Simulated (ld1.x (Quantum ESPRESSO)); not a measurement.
PBE PAW dataset for arsenic, scalar-relativistic all-electron reference.

Input for ld1.x (Quantum ESPRESSO) 7.5:

```
&input
   title='As', zed=33., rel=1, dft='PBE', iswitch=3,
   config='[Ar] 3d10 4s2 4p3',
   nld=3, rlderiv=2.50, eminld=-5.0, emaxld=5.0, deld=0.02
 /
 &inputp
   pseudotype=3, lpaw=.true., tm=.true., lloc=-1, rcloc=0.85,
   nlcc=.true., new_core_ps=.true., rcore=0.55,
   which_augfun='PSQ', rmatch_augfun_nc=.true.,
   file_pseudopw='As.UPF', file_wfcaegen='ae.wfc', file_wfcncgen='nc.wfc', file_beta='beta', file_chi='chi', file_wfcusgen='us.wfc'
 /
6
4S  1  0   2.00   0.00  1.60  1.75  0.0
4S  1  0   0.00   3.00  1.60  1.75  0.0
4P  2  1   3.00   0.00  1.70  2.30  0.0
4P  2  1   0.00   0.15  1.70  2.30  0.0
3D  3  2  10.00   0.00  0.75  1.00  0.0
3D  3  2   0.00  -1.15  0.75  1.00  0.0
 &test
   configts(1)='3d10 4s2 4p3'
 /
```

Command:

```bash
ld1.x < As.in > As.out
```

Output (shortened: banner, matrices, multipoles, cross overlaps and the repeated all-electron block are left out):

```
Program LD1 v.7.5
     --------------------------- All-electron run ----------------------------

     As
     scalar relativistic calculation

     atomic number is 33.00
     dft =PBE   lsd =0 sic =0 latt =0  beta=0.20 tr2=1.0E-14
     Exchange-correlation= PBE
                           (   1   4   3   4   0   0   0)
     mesh =1209 r(mesh) =  99.83237 a.u. xmin = -7.00 dx = 0.01250
     1 Ry =  13.60569312 eV, c = 137.03599908

     n l     nl                  e(Ry)          e(Ha)          e(eV)
     1 0     1S 1( 2.00)      -861.3695      -430.6848    -11719.5295
     2 0     2S 1( 2.00)      -109.2749       -54.6374     -1486.7602
     2 1     2P 1( 6.00)       -95.8167       -47.9084     -1303.6530
     3 0     3S 1( 2.00)       -13.9872        -6.9936      -190.3057
     3 1     3P 1( 6.00)        -9.8251        -4.9126      -133.6776
     3 2     3D 1(10.00)        -2.9874        -1.4937       -40.6457
     4 0     4S 1( 2.00)        -1.0653        -0.5326       -14.4939
     4 1     4P 1( 3.00)        -0.3818        -0.1909        -5.1949

     final scf error:  5.2E-15 reached in  40 iterations

     Etot =   -4521.616832 Ry,   -2260.808416 Ha,  -61519.731037 eV

     Ekin =    4608.673546 Ry,    2304.336773 Ha,   62704.197967 eV
     Encl =  -10898.739009 Ry,   -5449.369505 Ha, -148284.898385 eV
     Eh   =    1935.664236 Ry,     967.832118 Ha,   26336.053587 eV
     Exc  =    -167.215605 Ry,     -83.607802 Ha,   -2275.084206 eV

     normalization and overlap integrals

     s(1S/1S) =  1.000000  <r> =   0.0455  <r2> =    0.0028  r(max) =   0.0296
     s(2S/2S) =  1.000000  <r> =   0.2028  <r2> =    0.0485  r(max) =   0.1701
     s(2P/2P) =  1.000000  <r> =   0.1772  <r2> =    0.0385  r(max) =   0.1358
     s(3S/3S) =  1.000000  <r> =   0.5983  <r2> =    0.4125  r(max) =   0.5239
     s(3P/3P) =  1.000000  <r> =   0.6172  <r2> =    0.4477  r(max) =   0.5239
     s(3D/3D) =  1.000000  <r> =   0.6783  <r2> =    0.5823  r(max) =   0.4740
     s(4S/4S) =  1.000000  <r> =   1.9394  <r2> =    4.3371  r(max) =   1.6136
     s(4P/4P) =  1.000000  <r> =   2.5548  <r2> =    7.7624  r(max) =   1.9957

     ------------------------ End of All-electron run ------------------------

     --------------------- Generating PAW atomic setup --------------------

      Generating local potential from pseudized AE potential:
      Matching radius rcloc =   0.8500

      Local pseudo, rcloc= 0.842 Estimated cut-off energy=    34.60 Ry

      Computing core charge for nlcc:

       r > 0.55 : true rho core
      Core charge pseudized with two Bessel functions
      Integrated core pseudo-charge :   9.44
      Wfc-us  4S rcutus= 1.739  Estimated cut-off energy=    15.06 Ry
      Wfc-us  4S rcutus= 1.739  Estimated cut-off energy=    24.87 Ry
      Wfc-us  4P rcutus= 2.290  Estimated cut-off energy=    14.61 Ry
      Wfc-us  4P rcutus= 2.290  Estimated cut-off energy=    15.91 Ry
      Wfc-us  3D rcutus= 1.003  Estimated cut-off energy=   116.47 Ry
      Wfc-us  3D rcutus= 1.003  Estimated cut-off energy=   141.05 Ry

     Required augmentation: PSQ   radius:    2.300000

     Q pseudized with Bessel functions
     Expected ecutrho=     719.9124 due to l1=  2   l2=  2

     Estimated PAW energy = -356.433546 Ryd

     ------------------- End of pseudopotential generation -------------------

     Computing logarithmic derivative in   2.51497
     Computing logarithmic derivative in   2.51497
     Computing the partial wave expansion
     R is outside the sphere for l=    0 j= 0.00
     R is outside the sphere for l=    0 j= 0.00
     R is outside the sphere for l=    1 j= 0.00
     R is outside the sphere for l=    1 j= 0.00
     R is outside the sphere for l=    2 j= 0.00
     R is outside the sphere for l=    2 j= 0.00

     ---------------------- Testing the pseudopotential ----------------------

     As
     scalar relativistic calculation

     atomic number is 33.00   valence charge is 15.00
     dft = SLA  PW   PBX  PBC   lsd =0 sic =0 latt =0  beta=0.20 tr2=1.0E-14
     mesh =1209 r(mesh) =  99.83237 xmin = -7.00 dx = 0.01250

     n l     nl             e AE (Ry)        e PS (Ry)    De AE-PS (Ry)
     3 2     3D   1(10.00)       -2.98741       -2.98745        0.00004
     1 0     4S   1( 2.00)       -1.06528       -1.06529        0.00001
     2 1     4P   1( 3.00)       -0.38182       -0.38182        0.00000

     eps = 4.7E-16  iter =  6

     Etot =   -4521.616832 Ry,   -2260.808416 Ha,  -61519.731037 eV
     Etotps =  -356.433727 Ry,    -178.216863 Ha,   -4849.527903 eV

     Ekin =     363.267375 Ry,     181.633687 Ha,    4942.504424 eV
     Encl =    -750.874000 Ry,    -375.437000 Ha,  -10216.161222 eV
     Ehrt =     198.388444 Ry,      99.194222 Ha,    2699.212294 eV
     Ecxc =    -167.215546 Ry,     -83.607773 Ha,   -2275.083400 eV
     (Ecc =     -23.749699 Ry,     -11.874849 Ha,    -323.131115 eV)

     ---------------------- End of pseudopotential test ----------------------
```

Note: ghost state, extra bound levels that the all-electron valence spectrum of the same l lacks: s at -328.7 eV. A true bound ghost makes a file unfit for plane-wave use.

Generation and configuration tests took about 1.6 s on one core of a shared server CPU.

Transferability test of the new file with ld1.x, input:

```
&input
   title='As', zed=33., rel=1, dft='PBE', iswitch=2,
   config='[Ar] 3d10 4s2 4p3'
 /
 &test
   file_pseudo='As.UPF', nconf=8,
   configts(1)='3d10 4s2 4p3',
   configts(2)='3d10 4s2 4p2',
   configts(3)='3d10 4s2 4p1',
   configts(4)='3d10 4s2 4p0',
   configts(5)='3d10 4s1 4p0',
   configts(6)='3d10 4s2 4p2.5',
   configts(7)='3d9 4s2 4p4',
   configts(8)='3d10 4s1 4p4'
 /
```

```bash
ld1.x < As.test.in > As.test.out
```

Pseudopotential blocks of its output, shortened (energy terms left out):

```
     ---------------------- Testing the pseudopotential ----------------------

     n l     nl             e AE (Ry)        e PS (Ry)    De AE-PS (Ry)
     3 2     3D   1(10.00)       -2.98741       -2.98745        0.00004
     1 0     4S   1( 2.00)       -1.06528       -1.06529        0.00001
     2 1     4P   1( 3.00)       -0.38182       -0.38182        0.00000

     eps = 4.7E-16  iter =  6

     Etot =   -4521.616832 Ry,   -2260.808416 Ha,  -61519.731037 eV
     Etotps =  -356.433727 Ry,    -178.216863 Ha,   -4849.527903 eV

     ---------------------- End of pseudopotential test ----------------------

          ---------------------- Testing the pseudopotential ----------------------

     n l     nl             e AE (Ry)        e PS (Ry)    De AE-PS (Ry)
     3 2     3D   1(10.00)       -3.70427       -3.70473        0.00046
     1 0     4S   1( 2.00)       -1.71657       -1.71659        0.00002
     2 1     4P   1( 2.00)       -0.98044       -0.98044        0.00000

     eps = 8.5E-15  iter = 10

     Etot =   -4520.944389 Ry,   -2260.472195 Ha,  -61510.581986 eV
     Etotps =  -355.761183 Ry,    -177.880592 Ha,   -4840.377483 eV
     dEtot_ae =       0.672443 Ry
     dEtot_ps =       0.672544 Ry,   Delta E=      -0.000101 Ry

     ---------------------- End of pseudopotential test ----------------------

          ---------------------- Testing the pseudopotential ----------------------

     n l     nl             e AE (Ry)        e PS (Ry)    De AE-PS (Ry)
     3 2     3D   1(10.00)       -4.55237       -4.55288        0.00050
     1 0     4S   1( 2.00)       -2.45831       -2.45836        0.00005
     2 1     4P   1( 1.00)       -1.66610       -1.66613        0.00003

     eps = 1.2E-15  iter = 10

     Etot =   -4519.627442 Ry,   -2259.813721 Ha,  -61492.664003 eV
     Etotps =  -354.444034 Ry,    -177.222017 Ha,   -4822.456749 eV
     dEtot_ae =       1.989390 Ry
     dEtot_ps =       1.989693 Ry,   Delta E=      -0.000303 Ry

     ---------------------- End of pseudopotential test ----------------------

          ---------------------- Testing the pseudopotential ----------------------

     n l     nl             e AE (Ry)        e PS (Ry)    De AE-PS (Ry)
     3 2     3D   1(10.00)       -5.50623       -5.50978        0.00355
     1 0     4S   1( 2.00)       -3.26556       -3.26600        0.00044
     2 1     4P   1( 0.00)       -2.41608       -2.41653        0.00045

     eps = 5.4E-17  iter = 11

     Etot =   -4517.591313 Ry,   -2258.795657 Ha,  -61464.961066 eV
     Etotps =  -352.407459 Ry,    -176.203729 Ha,   -4794.747738 eV
     dEtot_ae =       4.025519 Ry
     dEtot_ps =       4.026268 Ry,   Delta E=      -0.000749 Ry

     ---------------------- End of pseudopotential test ----------------------

          ---------------------- Testing the pseudopotential ----------------------

     n l     nl             e AE (Ry)        e PS (Ry)    De AE-PS (Ry)
     3 2     3D   1(10.00)       -6.65894       -6.66760        0.00866  !
     1 0     4S   1( 1.00)       -4.18762       -4.18909        0.00147
     2 1     4P   1( 0.00)       -3.27438       -3.27822        0.00384

     eps = 4.7E-15  iter =  9

     Etot =   -4513.868824 Ry,   -2256.934412 Ha,  -61414.314022 eV
     Etotps =  -348.683641 Ry,    -174.341820 Ha,   -4744.082611 eV
     dEtot_ae =       7.748008 Ry
     dEtot_ps =       7.750086 Ry,   Delta E=      -0.002078 Ry

     ---------------------- End of pseudopotential test ----------------------

          ---------------------- Testing the pseudopotential ----------------------

     n l     nl             e AE (Ry)        e PS (Ry)    De AE-PS (Ry)
     3 2     3D   1(10.00)       -3.32709       -3.32741        0.00032
     1 0     4S   1( 2.00)       -1.37738       -1.37739        0.00001
     2 1     4P   1( 2.50)       -0.66826       -0.66826       -0.00000

     eps = 5.4E-15  iter = 10

     Etot =   -4521.355539 Ry,   -2260.677769 Ha,  -61516.175960 eV
     Etotps =  -356.172390 Ry,    -178.086195 Ha,   -4845.972242 eV
     dEtot_ae =       0.261293 Ry
     dEtot_ps =       0.261336 Ry,   Delta E=      -0.000043 Ry

     ---------------------- End of pseudopotential test ----------------------
```

The test run then stopped with an error in new_paw_hamiltonian: “negative rho”.
